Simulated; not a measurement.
Values are calculated unless marked as measured or tabulated.
Mt, configuration [Hg] 5f14 6p4 6d7 7s2 6f2 (a chosen configuration; the ground configuration is not known). Level of theory: Dirac Kohn-Sham, PBE, spin-unpolarised, spherical densities, finite nucleus; open shells fill j = l - 1/2 first; Fermi nuclear charge, rms radius 6.02 fm (estimated from 0.836 A^(1/3) + 0.57 fm) (a radial shooting solver on a logarithmic mesh with Libxc functionals).

Normalised radial functions P(r) = r R(r) (large component), r in bohr:

r,6p3/2,6d3/2
0.001338,0.0046,0.0001
0.002288,0.0115,0.0004
0.00391,0.0281,0.0014
0.00663,0.0632,0.0046
0.01133,0.1274,0.0150
0.01937,0.2030,0.0460
0.03284,0.1866,0.1172
0.05612,-0.0709,0.2093
0.09592,-0.2876,0.1329
0.1626,0.1907,-0.2201
0.278,0.2045,-0.1219
0.4751,-0.5771,0.4344
0.8056,0.5040,-0.1877
1.377,0.9780,-0.8792
2.353,0.2574,-0.5194
3.99,0.0119,-0.0936
6.819,0.0000,-0.0032
11.66,0.0000,0.0000
19.76,0.0000,0.0000
33.78,0.0000,0.0000

6p3/2: eigenvalue -61.533 eV, 4 radial nodes at r = 0.0503, 0.140, 0.312, 0.674 bohr, <r> = 1.30 bohr, 90 % of the charge inside 1.86 bohr. 6d3/2: eigenvalue -22.809 eV, 3 radial nodes at r = 0.120, 0.308, 0.732 bohr, <r> = 1.69 bohr, 90 % of the charge inside 2.51 bohr.

Run time: the calculation behind this took 0.23 s on one thread (processor not recorded).
